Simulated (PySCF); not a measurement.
PySCF 2.14 output of an unrestricted B97-3 calculation on a single atom or ion in ANO-RCC-VTZP (9s8p6d4f2g1h, 120 functions), with the spin-free X2C one-electron Hamiltonian (Gaussian nucleus):

```
SCF conv_tol = 1e-09
number electrons alpha = 47  beta = 43
    T. W. Keal and D. J. Tozer.,  J. Chem. Phys. 123, 121103 (2005)
cycle= 1 E= -27984.9974436838  delta_E= -0.01  |g|= 0.0333  |ddm|=  0.1
cycle= 2 E= -27984.9976601406  delta_E= -0.000216  |g|= 0.014  |ddm|= 0.0243
cycle= 3 E= -27984.9977024886  delta_E= -4.23e-05  |g|= 0.00713  |ddm|= 0.00929
cycle= 4 E= -27984.9977137441  delta_E= -1.13e-05  |g|= 0.00102  |ddm|= 0.00425
cycle= 5 E= -27984.9977196512  delta_E= -5.91e-06  |g|= 0.000735  |ddm|= 0.00615
cycle= 6 E= -27984.9977282254  delta_E= -8.57e-06  |g|= 0.000377  |ddm|= 0.0139
cycle= 7 E= -27984.9977306059  delta_E= -2.38e-06  |g|= 4.61e-05  |ddm|= 0.0119
cycle= 8 E= -27984.9977306069  delta_E= -1.02e-09  |g|= 1.43e-05  |ddm|= 7.13e-05
cycle= 9 E= -27984.9977306077  delta_E= -7.49e-10  |g|= 1.72e-06  |ddm|= 0.000214
converged SCF energy = -27984.9977306077  <S^2> = 6.001711  2S+1 = 5.0006843
```

The run itself started from symmetry-adapted Hartree-Fock orbitals and held the occupation by maximum overlap, on a logarithmic radial grid, so the iterations belong to that start.

Question: Which element, charge and spin multiplicity is this?

Answer: U²⁺ (uranium, charge +2), multiplicity 5; the state was [Rn] 5f3 7p1, one real determinant (an excited configuration).

⟨L²⟩ = 35.98 against 56 for a pure K term, so this real determinant mixes terms. Spin-orbit coupling, absent here, splits the open shell strongly.
